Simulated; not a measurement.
The gradient vanishes at this geometry of H4S, reached from a start meant as SH4, here in pieces H3S + H (point group Cs).

```xyz
5

S     -0.0348     0.0000    -0.3597
H      0.1355     0.0000     0.9413
H      1.9997     0.0000    -0.1313
H     -1.0503     0.9311    -0.2253
H     -1.0503    -0.9311    -0.2253
```
Charge 0, spin multiplicity 1.

Task: A frequency calculation with Hartree-Fock/def2-TZVP, restricted follows. What does it show?

Result: First-order saddle, 1022i cm⁻¹. Vibrational wavenumbers (cm⁻¹): 1022i, 549, 953, 1076, 1386, 1416, 2358, 2388, 2932. The lowest imaginary mode moves mainly H3, H4, H5. Stepping along it and relaxing lowers the energy by 174.4 kJ/mol: it rearranges (formed S1–H3), and the centre is four-coordinate with largest angles of 153° and 153°, and the point group is then C4v (minimum).
